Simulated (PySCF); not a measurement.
CH₃AlCl₂S, SMILES [S](C)[Al]([Cl])[Cl]. Atoms are numbered in the order given.

```xyz
8

Al     0.0805    -0.0127     0.3784
Cl     0.1164    -0.8360     2.3113
Cl     0.9378     1.8859     0.0321
S     -0.8443    -1.1359    -1.2315
C     -0.6189    -0.0163    -2.6837
H     -0.1108     0.9264    -2.4079
H     -1.6175     0.2129    -3.1003
H     -0.0166    -0.5497    -3.4427
```

Coordinates come from a PBE-D3(BJ)/def2-SVP optimisation. The structure was generated by enumeration; whether it is a known compound was not checked. Other conformers were not sampled.

Computed with PBE/def2-TZVP run with PySCF.

ESP charges are fitted to the potential on shells at 1.4 to 2.0 van der Waals radii. Atomic charges (e):

```csv
atom,IAO,meta-Löwdin,Mulliken,ESP fit,Löwdin
Al1,0.83,0.73,?,0.50,-0.90
Cl2,-0.32,-0.29,-0.20,-0.20,0.31
Cl3,-0.33,-0.30,-0.21,-0.19,0.30
S4,-0.18,-0.17,?,-0.23,0.43
C5,-0.49,-0.38,?,-0.28,-0.49
H6,0.16,0.14,0.15,0.09,0.12
H7,0.17,0.14,0.15,0.15,0.12
H8,0.17,0.14,0.15,0.15,0.12
```

Question: Some entries are withheld; supply them. (An estimate is asked for; the answer gives what the named calculation found.)

Answer: 
- Al1, Mulliken: 0.46
- S4, Mulliken: -0.16
- C5, Mulliken: -0.32
